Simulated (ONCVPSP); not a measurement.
How hard is this Li ONCV potential?

```
Element                 : Li (Z = 3)
Generator               : ONCVPSP 4.0.1
Type                    : optimised norm-conserving Vanderbilt (ONCV)
Functional              : PBE
Relativity              : scalar-relativistic
Frozen core             : none
Valence charge          : 3
Reference configuration : 1s2 2s0.75 2p0.25
Partial waves           : 1s+2s: rc 1.10 bohr, ncon 3, nbas 8, qcut 12.1 1/bohr, 2 projectors; 2p: rc 4.00 bohr, ncon 4, nbas 7, qcut 1.9 1/bohr, 2 projectors, debl 1.4 Ha; d scattering state at 0.28 Ha: rc 3.15 bohr, ncon 5, nbas 8, qcut 3.5 1/bohr, 3 projectors, debl 3.9 Ha
Local potential         : polynomial inside 0.80 bohr (lpopt 5, dvloc0 0 Ha)
Core correction         : none
```

**Question.** For each optimised wave give the share of its norm inside rc, the residual kinetic energy above qcut (Ha) and the cutoffs (Ha) for errors of 10, 1, 0.1 and 0.01 mHa per electron.

**Answer.**

| wave | norm inside rc | residual KE | 10 mHa | 1 mHa | 0.1 mHa | 0.01 mHa |
| --- | --- | --- | --- | --- | --- | --- |
| 1s | 0.914 | 8.7e-08 | 34.4 | 45.3 | 54.2 | 61.2 |
| 2s | 0.017 | 5.2e-08 | 17.3 | 31.9 | 44.8 | 56.4 |
| 2p | 0.393 | 4.1e-04 | 0.7 | 1.5 | 4.0 | 8.5 |
| p projector 2 | 0.296 | 4.8e-01 | 3.5 | 10.7 | 13.2 | 16.3 |
| d projector 1 | 0.271 | 2.0e-06 | 1.0 | 1.8 | 3.7 | 4.9 |
| d projector 2 | 0.195 | 4.6e-02 | 7.2 | 22.7 | 29.1 | 32.8 |
| d projector 3 | 0.156 | 2.0e+00 | 11.9 | 23.5 | 37.8 | 43.8 |

The occupied waves need 45 Ha and 54 Ha for 1 and 0.1 mHa.

Run time: the ONCVPSP run behind this took 4.8 s of wall time on one thread (processor not recorded).
